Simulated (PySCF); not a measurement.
All values below come from B3LYP-D3(BJ)/def2-TZVP // BP86-D3(BJ)/def2-SVP (PySCF). All species are isolated molecules in the gas phase. B3LYP has the VWN-RPA correlation part, as in Gaussian. 

Reference species: [Mo(F)6] (neutral, multiplicity 1).

- LUMO: -6.24 eV
- mean distance from the central atom to its bonded neighbours: 1.843 Å
- HOMO–LUMO gap: 6.27 eV

After one change: the LUMO goes up by 2.45 eV; the mean distance from the central atom to its bonded neighbours increases by 0.172 Å; the HOMO–LUMO gap decreases by 1.65 eV.

Q: What was changed between the two runs? The new species is one of these.
A) [Mo(F)3(CH3)3]
B) [Mo(F)5(CH3)]
C) [Mo(CH3)6]
D) [Mo(F)(CH3)5]

A: A, [Mo(F)3(CH3)3]
